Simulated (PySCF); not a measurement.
Geometry (Å), atoms numbered from 1 in this order:
```xyz
12

In    1.234   -0.887   -0.612
H     1.599   -0.434   -2.224
H     1.811   -2.065    0.491
C     1.113    1.086    0.582
C     1.861    1.952    1.027
In   -1.214    0.869    0.628
H    -1.795    2.043   -0.476
H    -1.585    0.424    2.242
C    -1.093   -1.107   -0.559
C    -1.840   -1.962   -1.029
H     2.516    2.713    1.420
H    -2.493   -2.715   -1.438
```

Geometry: PBE0-D3(BJ)/def2-SVP; GIAO shifts from PySCF 2.14, gas phase, scalar relativity only through the core potential, averaged over equivalent atoms.

At PBE0/pcSseg-1 (def2-TZVP on In) (198 basis functions, 28 s wall time on 1 thread of an Intel Xeon 6975P-C, shared host):
```csv
atoms,δ (ppm)
H2/H3/H7/H8,5.40
H11/H12,2.55
C5/C10,130.5
C4/C9,91.0
```

References, each an isolated molecule treated in the same way: $^{1}$H (σ = 31.27 ppm), $^{13}$C (σ = 184.41 ppm) vs TMS.

Question: What do these become at wB97X-D/pcSseg-1 (def2-TZVP on In)?

Answer: 
| atoms | δ at wB97X-D/pcSseg-1 (def2-TZVP on In) | change |
| --- | --- | --- |
| H2/H3/H7/H8 | 5.29 | -0.11 |
| H11/H12 | 2.54 | -0.01 |
| C5/C10 | 132.1 | +1.6 |
| C4/C9 | 90.9 | -0.1 |

Chemical shifts δ = σref − σ; TMS for $^{1}$H (σref 31.38) and $^{13}$C (σref 184.54), all at this level.

The largest change is at C5/C10 (carbon bonded to C, H). Cost: 198 basis functions, 31 s wall time on 1 thread of an Intel Xeon 6975P-C, shared host.

In is described by an effective core potential, so it has no shielding of its own here; spin–orbit effects on the atoms bonded to it, which can be large, are absent, and the values of these neighbours are rough.
